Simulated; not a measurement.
One change: `[CH3][Sn]([NH2])([NH2])[NH2]` becomes `[NH2][Sn]([NH2])([NH2])[F]`.

PBE0-D4/def2-TZVP geometries, multiplicity 1. Each molecule was computed in one conformer, which needn't be the lowest.

Elements past krypton have def2 core potentials.

| property | `[CH3][Sn]([NH2])([NH2])[NH2]` |
| --- | --- |
| HOMO–LUMO gap (B3LYP/def2-TZVPP) / eV | 6.10 |
| HOMO–LUMO gap (PBE/def2-TZVPP) / eV | 4.41 |
| HOMO–LUMO gap (ωB97M-V/def2-TZVPP) / eV | 10.59 |
| HOMO energy (PBE/def2-TZVPP) / eV | -5.29 |
| HOMO–LUMO gap (PBE0/def2-TZVPP) / eV | 6.69 |
| LUMO energy (PBE0/def2-TZVPP) / eV | 0.00 |

(1) Give the same properties after the change, and the shifts. (Estimate.)

Results:

(1) Computed: 
| property | `[NH2][Sn]([NH2])([NH2])[F]` | shift |
| --- | --- | --- |
| HOMO–LUMO gap (B3LYP/def2-TZVPP) / eV | 6.41 | 0.31 |
| HOMO–LUMO gap (PBE/def2-TZVPP) / eV | 4.60 | 0.19 |
| HOMO–LUMO gap (ωB97M-V/def2-TZVPP) / eV | 11.20 | 0.61 |
| HOMO energy (PBE/def2-TZVPP) / eV | -6.29 | -1.00 |
| HOMO–LUMO gap (PBE0/def2-TZVPP) / eV | 7.04 | 0.35 |
| LUMO energy (PBE0/def2-TZVPP) / eV | -0.75 | -0.75 |

With PBE0 the HOMO falls by 1.08 eV and the LUMO falls by 0.75 eV, so the gap widens by about 0.33 eV. PBE moves the HOMO by -1.00 eV and ωB97M-V by -1.14 eV. The zero-point energy changes by -88.6 kJ/mol with -9 modes.

Positive LUMOs are unbound, so they and the gaps depend on the basis.

B3LYP here is the variant with VWN-RPA as its local correlation; programs differ in this.

Wall-clock times of runs on species here (11 to 14 atoms): PBE0-D4/def2-TZVPP single point (2 runs), 2.6 to 3.3 s each; B97M-V/def2-TZVPP single point (2 runs), 7 to 8 s each; PBE0-D4/def2-TZVP relaxation (2 runs), 22 to 75 s each; PBE0-D4/def2-TZVP vibrational analysis (2 runs), 2.3 to 5.1 min each. They ran on 4 threads of Arm Neoverse V2 or Intel Xeon Platinum 8488C. The hosts were shared, so the times are rough. The program was a development build.
